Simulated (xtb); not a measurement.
xtb input:

```bash
xtb mol.xyz --gfn 1 --sp --chrg 1 --uhf 1
```
mol.xyz:
```
3

Si    -0.26309224    -0.33452647     0.36030131
H     -1.07592726    -1.32984891    -0.45101478
F      0.52880206     0.66813551    -0.51035595
```

**Question.** What final total energy does it print?

**Answer.** -7.02829 Eh (GFN1-xTB).
